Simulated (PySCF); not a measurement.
## Polarisability and C₆ of U⁺ (uranium, charge +1)

[Rn] 5f3 6d2, one real determinant (an excited configuration). Calculation: PySCF 2.14, in ANO-RCC-VTZP; scalar relativity by spin-free X2C-1e. Coupled (time-dependent) response in atomic units; α is the mean over directions. The basis has no added diffuse functions, which lowers α and C₆.

| method | mean α (bohr³) | α xx, yy, zz | C₆ (like pair) | S(−4) |
| --- | --- | --- | --- | --- |
| UHF | 52.59 | 44.68, 51.91, 61.18 | 445.4 | 3626 |

S(−4) is the Cauchy moment in α(ω) = α(0) + S(−4) ω² + …

Spin-orbit coupling is absent.

α(iu) at UHF:

```
u (hartree)  α(iu) (bohr³)
          0          52.59
     0.0500          45.69
      0.100          35.50
      0.200          23.79
      0.300          18.53
      0.500          13.20
      0.750          9.483
       1.00          7.154
       1.50          4.492
       2.00          3.103
       3.00          1.772
       5.00         0.8270
```

A single London oscillator, α(iu) = α/(1 + u²/ω²), gives C₆ = (3/4) ω α². Matching the computed C₆ needs ω = 4 × 445.4 / (3 × 52.59²) = 0.215 hartree.

For an ion, C₆ is the dispersion term alone; charge-induced terms of lower order in 1/R come first.

The components differ because the open shell of this determinant is not spherical; for a pure term their mean is the scalar polarisability.

⟨L²⟩ = 45.93 against 90 for a pure M term, so this real determinant mixes terms. Spin-orbit coupling, absent here, splits the open shell strongly.
